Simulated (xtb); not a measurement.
Cl$_{4}$Pd (SMILES [Cl][Pd-2]([Cl])([Cl])[Cl]), charge -2, singlet, from a rough starting geometry (GFN-xTB shapes and energies of metal compounds can be far from the true ones).

Input for xtb:
```
$ xtb mol.xyz --gfn 2 --chrg -2 --opt vtight --json

# file mol.xyz
5

Pd     0.03788291     0.00771162     0.02241152
Cl     2.23405833    -0.75139892    -0.00043940
Cl     0.73402920     2.13224856     0.00215804
Cl    -2.20194799     0.73969663    -0.03114177
Cl    -0.74763634    -2.23936468    -0.02625635
```

Q: Estimate the total energy at the end of the optimisation that GFN2-xTB in xtb returns for this input.

A: -23.3233 Eh

Q: Give the HOMO-LUMO gap at the level GFN2-xTB.

A: 1.76 eV
